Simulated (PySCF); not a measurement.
Compound: C7H8FN.
Z-matrix (Å and degrees, GFN2-xTB geometry), rows numbered from 1:
```
N 
C   1  1.4579
C   2  1.5102  1  112.96
C   3  1.3905  2  120.67  1   -88.19
C   4  1.3840  3  120.85  2   176.29
C   5  1.3840  4  120.41  3    -0.27
C   6  1.3825  5  118.25  4    -0.08
F   7  1.3508  6  118.96  5  -179.90
C   7  1.3816  6  122.21  5     0.10
H   1  1.0150  2  110.08  3   -59.50
H   1  1.0150  2  110.07  3    58.82
H   2  1.0930  1  107.45  3  -121.65
H   2  1.0928  1  107.44  3   121.78
H   4  1.0806  3  119.42  2    -4.07
H   5  1.0795  4  119.98  3   179.67
H   6  1.0782  5  121.78  4   179.68
H   9  1.0796  3  121.10  2     4.15
```

NICS = −σ at a ghost point: NICS(0) at the centroid of the ring atoms, NICS(1) 1 Å to either side along the normal of their mean plane, zz for the tensor component along that normal. Level: GIAO PBE0/pcSseg-1 (PySCF, non-relativistic, gas phase) on the GFN2-xTB geometry, one conformer.

Ring bond lengths (Å), with Mayer bond orders in brackets: C3–C4 1.391 (1.39), C4–C5 1.384 (1.45), C5–C6 1.384 (1.41), C6–C7 1.383 (1.43), C7–C9 1.382 (1.43), C9–C3 1.389 (1.35).

**Question.** What do the NICS probes read (ppm)?

**Answer.** 
```json
{"ring": "C3–C4–C5–C6–C7–C9", "type": "6-membered carbocycle; formal bonds all aromatic", "NICS(0)": "-10.2", "NICS(1), two faces": "-11.2 / -11.5", "NICS(1)zz, two faces": "-27.2 / -28.1", "rms pucker (Å)": "0.00", "centre to ring atoms, mean (Å)": "1.39"}
```

**Question.** What do they say, and how far can they be read as aromaticity?

**Answer.** 
- C3–C4–C5–C6–C7–C9: mean NICS(1)zz -27.6 ppm, shielded. For a flat ring without four-coordinate atoms the NICS criterion counts such a value as aromatic.

**Question.** How equal are the bonds by HOMA? Use HOMA with the parameters of Krygowski (1993).

**Answer.** 
- C3–C4–C5–C6–C7–C9: HOMA 1.00 = 1 − EN − GEO, with mean bond length 1.385 Å, EN = α(Ropt − mean)² = 0.002 and GEO = α × variance = 0.003. The geometric and the magnetic index point the same way.

Hardware: one thread, Arm Neoverse V1, no GPU, on a shared host. Cost: 28 s of wall time. This is the whole shielding run at PBE0/pcSseg-1, SCF included.
